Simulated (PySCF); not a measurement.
Isomers of [C8H9]+ (charge +1), from PySCF, PBE0-D3(BJ)/def2-SVP geometry optimisation, gas phase. One conformer each, no zero-point energy, no frequencies.

**Question.** Which isomer lies lower at this level?
A. `[CH3:1][CH+:2][c:3]1[cH:4][cH:5][cH:6][cH:7][cH:8]1` (charge +1) with C1–C2–C3–C4 0°: A = 4923, B = 1503, C = 1160 MHz, dipole 2.20 D
B. `[CH2+]C1=CC=CC=C1C`: A = 3205, B = 2253, C = 1334 MHz, dipole 1.62 D

**Answer.** A. That is `C[CH+]c1ccccc1`, 6.9 kcal/mol below the other.

```tsv
SMILES	mapped SMILES	E (Eh)	relative (kcal/mol)	relative (kJ/mol)	dipole about centre of mass (D)
C[CH+]c1ccccc1	[CH3:1][CH+:2][c:3]1[cH:4][cH:5][cH:6][cH:7][cH:8]1	-309.40310	0.0	0.0	2.20
[CH2+]c1ccccc1C	[CH2+:1][c:2]1[cH:3][cH:4][cH:5][cH:6][c:7]1[CH3:8]	-309.39215	6.9	28.7	1.62
```

Of two timed runs behind this (PBE0-D3(BJ)/def2-SVP geometry optimisation; inputs of 17 atoms), the shorter needed 65 s of wall time and the longer 1.8 min, on one thread (processor not recorded).
